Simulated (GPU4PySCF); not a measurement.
Pt(MeCp)(Me)3 (C9H16Pt), SMILES [c-]1(C)cccc1.[CH3][Pt+]([CH3])[CH3] (of its parts, which are bonded in the computed structure), neutral, multiplicity 1.

Geometry optimised at PBE-D3(BJ)/def2-TZVP. The multiplicity is an assumed one; no other spin state was optimised. The isomer is the one that the SMILES or the coordinates give; other isomers of the formula were not compared. The def2 effective core potentials stand for the cores of Pt; spin–orbit coupling is left out.

Calculation: PBE-D3(BJ)/def2-TZVP (GPU4PySCF).

Frequencies are harmonic and unscaled.

| mode | ν (cm⁻¹) | IR (km/mol) | moving atoms (share of kinetic energy) |
|---|---|---|---|
| 1 | 13 | 0.0 | C 61 %, H 39 % |
| 2 | 41 | 0.0 | H 87 %, C 13 % |
| 3 | 84 | 0.1 | H 87 %, C 13 % |
| 4 | 93 | 0.0 | H 91 %, C 9 % |
| 5 | 104 | 0.2 | H 94 % |
| 6 | 119 | 0.3 | C 69 %, H 28 % |
| 7 | 143 | 2.0 | C 58 %, H 27 %, Pt 15 % |
| 8 | 172 | 2.3 | C 57 %, Pt 27 %, H 17 % |
| 9 | 215 | 1.0 | C 63 %, H 34 % |
| 10 | 226 | 0.4 | C 56 %, H 40 % |
| 11 | 241 | 12.4 | C 73 %, H 15 %, Pt 13 % |
| 12 | 259 | 0.0 | C 60 %, H 28 %, Pt 12 % |
| 13 | 277 | 0.1 | C 74 %, H 21 % |
| 14 | 306 | 14.9 | C 77 %, H 20 % |
| 15 | 330 | 0.2 | C 68 %, H 30 % |
| 16 | 535 | 0.0 | C 78 %, H 16 % |
| 17 | 540 | 0.1 | C 78 %, H 16 % |
| 18 | 546 | 7.8 | C 79 %, H 16 % |
| 19 | 568 | 1.4 | C 84 %, H 16 % |
| 20 | 586 | 1.7 | C 81 %, H 19 % |
| 21 | 620 | 0.5 | C 83 %, H 17 % |
| 22 | 753 | 3.0 | H 82 %, C 18 % |
| 23 | 771 | 74.5 | H 88 %, C 12 % |
| 24 | 799 | 13.4 | H 84 %, C 16 % |
| 25 | 806 | 0.4 | H 61 %, C 39 % |
| 26 | 814 | 0.2 | H 79 %, C 20 % |
| 27 | 817 | 0.5 | H 79 %, C 20 % |
| 28 | 830 | 0.0 | C 53 %, H 47 % |
| 29 | 845 | 5.3 | H 85 %, C 14 % |
| 30 | 846 | 3.7 | H 86 %, C 14 % |
| 31 | 848 | 0.8 | H 85 %, C 15 % |
| 32 | 867 | 0.2 | H 82 %, C 18 % |
| 33 | 914 | 5.7 | C 71 %, H 29 % |
| 34 | 959 | 0.2 | H 68 %, C 32 % |
| 35 | 1008 | 11.1 | H 73 %, C 27 % |
| 36 | 1012 | 8.1 | H 66 %, C 34 % |
| 37 | 1027 | 2.8 | H 70 %, C 30 % |
| 38 | 1055 | 1.2 | H 63 %, C 37 % |
| 39 | 1198 | 7.5 | H 84 %, C 15 % |
| 40 | 1200 | 6.3 | H 85 %, C 15 % |
| 41 | 1213 | 1.0 | H 71 %, C 29 % |
| 42 | 1216 | 0.3 | C 75 %, H 25 % |
| 43 | 1240 | 15.6 | H 85 %, C 15 % |
| 44 | 1332 | 0.9 | C 85 %, H 15 % |
| 45 | 1358 | 3.2 | H 74 %, C 26 % |
| 46 | 1377 | 0.1 | C 64 %, H 36 % |
| 47 | 1380 | 0.8 | C 78 %, H 22 % |
| 48 | 1404 | 2.5 | H 94 % |
| 49 | 1407 | 0.5 | H 94 % |
| 50 | 1408 | 1.0 | H 94 % |
| 51 | 1422 | 18.8 | H 94 % |
| 52 | 1426 | 2.5 | H 94 % |
| 53 | 1427 | 2.8 | H 94 % |
| 54 | 1435 | 4.2 | H 95 % |
| 55 | 1445 | 15.3 | H 87 %, C 13 % |
| 56 | 1470 | 17.2 | C 82 %, H 18 % |
| 57 | 2961 | 37.2 | H 98 % |
| 58 | 2965 | 36.3 | H 98 % |
| 59 | 2967 | 48.4 | H 98 % |
| 60 | 2971 | 23.8 | H 97 % |
| 61 | 3032 | 6.4 | H 91 %, C 9 % |
| 62 | 3049 | 13.3 | H 90 %, C 10 % |
| 63 | 3054 | 17.1 | H 90 %, C 10 % |
| 64 | 3056 | 31.8 | H 90 %, C 10 % |
| 65 | 3058 | 11.0 | H 91 %, C 9 % |
| 66 | 3060 | 6.1 | H 90 %, C 10 % |
| 67 | 3061 | 6.3 | H 90 %, C 10 % |
| 68 | 3066 | 57.5 | H 91 %, C 9 % |
| 69 | 3161 | 0.0 | H 92 %, C 8 % |
| 70 | 3166 | 1.7 | H 92 %, C 8 % |
| 71 | 3174 | 2.5 | H 91 %, C 9 % |
| 72 | 3184 | 2.4 | H 91 %, C 9 % |
